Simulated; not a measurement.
Task: The mean radii <r> (bohr) of the occupied orbitals of an atom or ion are listed with their occupations. Calculated with a radial shooting solver on a logarithmic mesh with Libxc functionals: scalar-relativistic Kohn-Sham, r2SCAN, spin-polarised, spherical densities, finite nucleus; meta-GGA in the generalised Kohn-Sham scheme; Fermi nuclear charge, rms radius of each element as measured or else 0.836 A^(1/3) + 0.57 fm.

orbital  occ.      <r>
1s up       1  0.01457
1s down     1  0.01457
2s up       1  0.06119
2s down     1  0.06119
2p up       3  0.05640
2p down     3  0.05640
3s up       1   0.1577
3s down     1   0.1577
3p up       3   0.1610
3p down     3   0.1610
3d up       5   0.1463
3d down     5   0.1463
4s up       1   0.3438
4s down     1   0.3438
4p up       3   0.3683
4p down     3   0.3683
4d up       5   0.3840
4d down     5   0.3840
4f up       7   0.3878
4f down     7   0.3877
5s up       1   0.7332
5s down     1   0.7336
5p up       3   0.8255
5p down     3   0.8255
5d up       5   0.9926
5d down     5   0.9881
6s up       1    1.636
6s down     1    1.623
6p up       3    1.931
6p down     1    1.936

Name the element and its charge. Open shells, if any, are filled with parallel spins first.

Result: Z = 88, radium, charge +4: Ra4+ in [Hg] 6p4. The 1s radius gives Z: for a bare nucleus <r> = (2 gamma + 1)/(2Z) with gamma = sqrt(1 - (Z/c)^2), 0.01439 bohr for Z = 88, and screening makes it slightly larger (0.01457 here). The occupations add up to 84, and the charge is Z minus that.

Timing: the run behind this took 0.21 s of wall time on one thread (processor not recorded).
